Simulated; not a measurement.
The numbers below are computed, except where a source is named.
Question: The mean radii <r> (bohr) of the occupied orbitals of an atom or ion are listed with their occupations. Code: a radial shooting solver on a logarithmic mesh with Libxc functionals. Model: Dirac Kohn-Sham, PBE, spin-unpolarised, spherical densities, finite nucleus; Fermi nuclear charge, rms radius of each element as measured or else 0.836 A^(1/3) + 0.57 fm.

| orbital | occ. | <r> |
|---|---|---|
| 1s1/2 | 2 | 0.008827 |
| 2s1/2 | 2 | 0.03613 |
| 2p1/2 | 2 | 0.02738 |
| 2p3/2 | 4 | 0.04195 |
| 3s1/2 | 2 | 0.09677 |
| 3p1/2 | 2 | 0.08867 |
| 3p3/2 | 4 | 0.1147 |
| 3d3/2 | 4 | 0.09740 |
| 3d5/2 | 6 | 0.1042 |
| 4s1/2 | 2 | 0.2079 |
| 4p1/2 | 2 | 0.2025 |
| 4p3/2 | 4 | 0.2492 |
| 4d3/2 | 4 | 0.2400 |
| 4d5/2 | 6 | 0.2518 |
| 4f5/2 | 6 | 0.2306 |
| 4f7/2 | 8 | 0.2361 |
| 5s1/2 | 2 | 0.4077 |
| 5p1/2 | 2 | 0.4112 |
| 5p3/2 | 4 | 0.4998 |
| 5d3/2 | 4 | 0.5220 |
| 5d5/2 | 6 | 0.5467 |
| 6s1/2 | 2 | 0.8059 |
| 6p1/2 | 2 | 0.8448 |
| 5f5/2 | 6 | 0.6060 |
| 5f7/2 | 8 | 0.6201 |
| 6p3/2 | 4 | 1.054 |
| 6d3/2 | 4 | 1.254 |
| 6d5/2 | 6 | 1.332 |
| 7s1/2 | 1 | 1.779 |
| 7p1/2 | 2 | 2.022 |
| 7p3/2 | 4 | 2.709 |
| 6f5/2 | 1 | 16.72 |

Name the element and its charge. Open shells, if any, fill j = l - 1/2 first.

Answer: Z = 118, oganesson, charge 0: Og in [Rn] 5f14 6d10 7s1 7p6 6f1. The 1s radius gives Z: for a bare nucleus <r> = (2 gamma + 1)/(2Z) with gamma = sqrt(1 - (Z/c)^2), 0.008546 bohr for Z = 118, and screening makes it slightly larger (0.008827 here). The occupations add up to 118, and the charge is Z minus that.

Run time: the run behind this needed 0.35 s of wall time on one thread of Arm Neoverse N1. The host was shared with other jobs, which can slow a run.
